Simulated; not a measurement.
Reactions of CH$_{6}$OSSi, SMILES `C[SiH](O)S`.

Calculated with an electronic-structure code (gas phase, PBE0-D4/def2-TZVP geometries, no zero-point term in ΔE). CCSD(T)/CBS adds triple-zeta CCSD(T) − MP2 to the extrapolated MP2 energy (def2 sets, frozen cores). This one scheme is used for every species, atoms too. Functionals use def2-TZVPP. No spin–orbit coupling; open shells (•) take unrestricted orbitals. Spin–orbit coupling would lower the free atoms: a little for C, O, S, Si. One conformer a species, not always the lowest.

```csv
reaction,PBE0-D4 (kcal/mol),PBE-D4 (kcal/mol),r2SCAN-D4 (kcal/mol),CCSD(T)/CBS(def2) (kcal/mol)
`C[SiH](O)S` → `[CH2]` (triplet) + `O[SiH2]S`,116.3,118.2,112.0,116.6
`C[SiH](O)S` → `[SH]`• + `C[SiH]O`•,95.8,95.7,94.1,98.6
`C[SiH](O)S` → C• + 6 H• + O• + S• + Si•,850.1,861.1,856.8,857.6
`C[SiH](O)S` + H₂O → `O[SiH](O)S` + CH₄,-23.5,-23.1,-25.7,-24.5
`C[SiH](O)S` + `C=C[SiH](O)O` → `C=C[Si@@H](O)O[Si@@H](C)O` + H₂S,-12.7,-11.3,-14.1,-14.9
`C[SiH](O)S` + CH₃OH → `CO[SiH](C)S` + H₂O,-0.2,-0.1,0.0,-1.0
`C[SiH](O)S` → CH₄ + `O[Si]S`,36.3,31.9,37.2,35.2
`C[SiH](O)S` + NH₃ → `C[SiH](N)S` + H₂O,11.4,11.6,12.6,11.4
`C[SiH](O)S` → H₂O + `C[Si]S`,65.4,61.5,68.4,64.8
`C[SiH](O)S` + H₂S → `O[SiH](S)S` + CH₄,-15.0,-15.3,-15.2,-14.4
```

Largest T1 diagnostic: 0.015, for `O[Si]S`.

Wall times of runs on species here (2 to 18 atoms): PBE-D4/def2-TZVPP single point (18 runs), 0.2 to 9 s each on 2 to 4 threads, plus one NVIDIA H100 GPU for 2 of the runs; PBE0-D4/def2-TZVP vibrational analysis (15 runs), 0.8 s to 2.6 min each on 2 to 4 threads. They ran on various AMD EPYC and Arm Neoverse processors (where recorded). Some hosts and some GPUs were shared with other jobs. The program was a development build.
